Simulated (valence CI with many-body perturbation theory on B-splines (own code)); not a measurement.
## Md⁶⁹⁺: electric-dipole lines

Level of theory: relativistic CI+MBPT: four valence electrons over a frozen Dirac-Fock core [Ar] 3d10, radial functions for each j: 11 s, 11 p, 9 d, 7 f, 5 g, 2 h, 1 i, with the one-electron correlation potential Σ1 (screened to all orders), the two-electron term Σ2, the three-electron term Σ3, Breit, model QED; selected single and double excitations, second order for the rest (own B-spline code, finite nucleus).

The last digits are not significant, and no measured levels were compared; by estimate large intervals hold to a few tenths of a per cent, small ones and those within an open d or f shell to about a per cent.

Lines 101 to 150 of 246 in falling wavelength, among levels below 1646.9 eV, chosen from the strongest by gf and those to the six lowest levels. Wavelengths and rates use the calculated energies. Electric multipoles are in the length gauge, E1 and E2 with the static RPA response of the core. Weak lines are less certain than strong ones. Lines between different terms over intervals too small for the method are left out, as are lines whose strength nearly cancels. The highest levels of a list are the least certain.

Levels are named by their leading jj configuration (3d3/2^4 stands for four electrons in 3d with j = 3/2), which in mixed levels can hold well under half, so a name can repeat and another be missing. Letters in brackets count levels of one name in rising energy.

| λ vac (Å) | Upper | Lower | A (s⁻¹) | log gf | Branch % |
| --- | --- | --- | --- | --- | --- |
| 33.48 | (4s 4p1/2 4p3/2 4d5/2) J=3 [d] | (4s 4p1/2 4p3/2^2) J=2 [b] | 1.92e+12 | 0.35 | 22.4 |
| 33.47 | (4s 4p1/2 4p3/2 4d5/2) J=2 [d] | (4s 4p1/2 4p3/2^2) J=1 [b] | 1.52e+12 | 0.11 | 14.3 |
| 33.47 | (4s 4p1/2 4p3/2 4d5/2) J=2 [b] | (4s 4p1/2 4p3/2^2) J=3 | 2.57e+11 | -0.67 | 4.6 |
| 33.39 | (4s 4p1/2 4p3/2 4d5/2) J=1 [b] | (4s 4p1/2 4p3/2^2) J=0 | 7.80e+11 | -0.41 | 16.8 |
| 33.30 | (4s 4p1/2 4p3/2 4d5/2) J=3 [a] | (4s 4p1/2 4p3/2^2) J=2 [a] | 1.35e+12 | 0.19 | 71.1 |
| 33.23 | (4s 4p1/2 4p3/2 4d5/2) J=2 [d] | (4s 4p1/2 4p3/2^2) J=2 [b] | 2.59e+11 | -0.67 | 2.4 |
| 33.13 | (4s 4p1/2 4p3/2 4d5/2) J=2 [d] | (4s 4p1/2 4p3/2^2) J=1 [a] | 5.75e+11 | -0.33 | 5.4 |
| 32.80 | (4s 4p1/2 4p3/2 4d5/2) J=4 [c] | (4s 4p1/2 4p3/2^2) J=3 | 1.22e+12 | 0.25 | 19.1 |
| 32.80 | (4s^2 4p3/2 4d5/2) J=3 | (4s^2 4p3/2^2) J=2 | 2.51e+12 | 0.45 | 99.2 |
| 32.72 | (4s 4p1/2 4p3/2 4d5/2) J=3 [b] | (4s 4p1/2 4p3/2^2) J=2 [a] | 4.51e+11 | -0.29 | 15.9 |
| 32.64 | (4s 4p1/2^2 4d5/2) J=2 | (4s 4p1/2^2 4p3/2) J=2 | 1.71e+11 | -0.87 | 13.5 |
| 32.59 | (4s 4p1/2^2 4f5/2) J=2 | (4s 4p1/2^2 4d3/2) J=2 | 1.36e+11 | -0.96 | 10.4 |
| 32.58 | (4s 4p1/2 4p3/2 4d5/2) J=1 [a] | (4s 4p1/2 4p3/2^2) J=2 [a] | 1.78e+11 | -1.07 | 10.5 |
| 32.40 | (4s 4p1/2^2 4f5/2) J=3 | (4s 4p1/2^2 4d3/2) J=2 | 8.73e+11 | -0.02 | 87.2 |
| 32.32 | (4s^2 4p3/2 4d5/2) J=1 | (4s^2 4p3/2^2) J=2 | 1.79e+11 | -1.07 | 10.7 |
| 32.15 | (4s^2 4p1/2 4f5/2) J=3 | (4s^2 4p1/2 4d3/2) J=2 | 9.05e+11 | -0.01 | 97.7 |
| 32.05 | (4s 4p1/2^2 4f5/2) J=2 | (4s 4p1/2^2 4d3/2) J=1 | 9.51e+11 | -0.14 | 72.6 |
| 31.82 | (4s 4p1/2 4p3/2 4d5/2) J=3 [c] | (4s 4p1/2 4p3/2^2) J=2 [a] | 5.37e+11 | -0.24 | 5.5 |
| 31.56 | (4s 4p1/2 4p3/2 4d5/2) J=3 [d] | (4s 4p1/2 4p3/2^2) J=3 | 1.32e+11 | -0.86 | 1.5 |
| 31.31 | (4s^2 4p1/2 4f5/2) J=2 | (4s^2 4p1/2 4d3/2) J=2 | 1.35e+11 | -1.00 | 15.2 |
| 29.25 | (4s^2 4p1/2 4f7/2) J=3 | (4s^2 4p1/2 4d3/2) J=2 | 6.29e+06 | -5.25 | 0.0 |
| 27.55 | (4s^2 4p1/2 4f5/2) J=2 | (4s 4p1/2^2 4p3/2) J=1 | 8.14e+10 | -1.33 | 9.1 |
| 26.86 | (4s^2 4p1/2 4f5/2) J=3 | (4s 4p1/2^2 4p3/2) J=2 | 5.02e+08 | -3.42 | 0.1 |
| 26.27 | (4s^2 4p1/2 4f5/2) J=2 | (4s 4p1/2^2 4p3/2) J=2 | 2.03e+08 | -3.98 | 0.0 |
| 24.80 | (4s^2 4p1/2 4f7/2) J=3 | (4s 4p1/2^2 4p3/2) J=2 | 3.69e+07 | -4.62 | 0.0 |
| 19.26 | (4p1/2^2 4p3/2^2) J=2 | (4s^2 4p1/2 4d3/2) J=2 | 2.83e+07 | -5.10 | 0.0 |
| 18.29 | (4s 4p1/2 4p3/2^2) J=2 [a] | (4s^2 4p1/2 4p3/2) J=2 | 3.25e+10 | -2.09 | 1.4 |
| 18.27 | (4s 4p1/2 4p3/2 4d5/2) J=2 [a] | (4s^2 4p1/2 4d5/2) J=2 | 1.29e+12 | -0.49 | 56.6 |
| 18.24 | (4s 4p1/2 4p3/2 4d3/2) J=1 [a] | (4s^2 4p1/2 4d3/2) J=2 | 9.19e+10 | -1.86 | 30.1 |
| 18.22 | (4s 4p1/2 4p3/2 4d3/2) J=2 [a] | (4s^2 4p1/2 4d3/2) J=2 | 3.29e+11 | -1.09 | 17.5 |
| 18.12 | (4s 4p1/2 4p3/2^2) J=2 [a] | (4s^2 4p1/2 4p3/2) J=1 | 2.35e+12 | -0.24 | 98.3 |
| 18.10 | (4s 4p1/2 4p3/2 4d3/2) J=3 [a] | (4s^2 4p1/2 4d3/2) J=2 | 1.66e+11 | -1.24 | 37.4 |
| 17.92 | (4s 4p1/2 4p3/2 4d5/2) J=3 [b] | (4s^2 4p1/2 4d5/2) J=3 | 1.43e+12 | -0.32 | 50.5 |
| 17.91 | (4s 4p1/2 4p3/2^2) J=3 | (4s^2 4p1/2 4p3/2) J=2 | 1.94e+12 | -0.19 | 98.0 |
| 17.82 | (4s 4p1/2 4p3/2 4d5/2) J=4 [b] | (4s^2 4p1/2 4d5/2) J=3 | 1.21e+12 | -0.28 | 60.3 |
| 17.77 | (4s 4p1/2 4p3/2 4d5/2) J=2 [b] | (4s^2 4p1/2 4d5/2) J=3 | 1.34e+12 | -0.50 | 24.1 |
| 17.77 | (4p1/2^2 4p3/2^2) J=2 | (4s 4p1/2^2 4p3/2) J=1 | 4.50e+12 | 0.03 | 54.2 |
| 17.65 | (4s 4p1/2 4p3/2 4d5/2) J=3 [c] | (4s^2 4p1/2 4d5/2) J=3 | 2.68e+11 | -1.06 | 2.7 |
| 17.60 | (4s 4p1/2 4p3/2 4d5/2) J=3 [c] | (4s^2 4p1/2 4d5/2) J=2 | 8.71e+12 | 0.45 | 89.0 |
| 17.58 | (4s 4p1/2 4p3/2 4d5/2) J=4 [c] | (4s^2 4p1/2 4d5/2) J=3 | 5.11e+12 | 0.33 | 79.9 |
| 17.53 | (4s 4p1/2 4p3/2^2) J=0 | (4s^2 4p1/2 4p3/2) J=1 | 4.35e+12 | -0.70 | 100.0 |
| 17.49 | (4s 4p1/2 4p3/2 4d3/2) J=1 [d] | (4s^2 4p1/2 4d3/2) J=1 | 5.35e+12 | -0.13 | 21.9 |
| 17.49 | (4s 4p1/2 4p3/2 4d5/2) J=1 [b] | (4s^2 4p1/2 4d5/2) J=2 | 3.18e+12 | -0.36 | 68.8 |
| 17.47 | (4s 4p1/2 4p3/2 4d3/2) J=2 [b] | (4s^2 4p1/2 4d3/2) J=2 | 5.63e+12 | 0.11 | 71.5 |
| 17.44 | (4p1/2^2 4p3/2^2) J=0 | (4s 4p1/2^2 4p3/2) J=1 | 7.95e+12 | -0.44 | 97.7 |
| 17.43 | (4s 4p1/2 4p3/2 4d3/2) J=2 [d] | (4s^2 4p1/2 4d3/2) J=1 | 1.05e+13 | 0.38 | 43.6 |
| 17.39 | (4s 4p1/2 4p3/2 4d3/2) J=0 [b] | (4s^2 4p1/2 4d3/2) J=1 | 7.11e+12 | -0.49 | 32.8 |
| 17.37 | (4s 4p1/2 4p3/2^2) J=1 [a] | (4s^2 4p1/2 4p3/2) J=2 | 3.59e+11 | -1.31 | 4.7 |
| 17.36 | (4s 4p1/2^2 4p3/2) J=1 | (4s^2 4p1/2^2) J=0 | 5.68e+12 | -0.11 | 97.7 |
| 17.36 | (4s 4p1/2 4p3/2 4d3/2) J=3 [b] | (4s^2 4p1/2 4d3/2) J=2 | 3.68e+12 | 0.07 | 29.6 |

(1) How does gf follow from A for the line at 33.39 Å?

## Answers

(1) gf = 1.4992 × (2J+1)_upper × A / σ², with σ = 2994598 cm⁻¹ and 2J+1 = 3: gf = 0.391.

Time and hardware: the calculation behind this took 2.5 min of wall time on one thread of Intel Xeon 6975P-C (Granite Rapids). The host was shared with other jobs, which can slow a run.
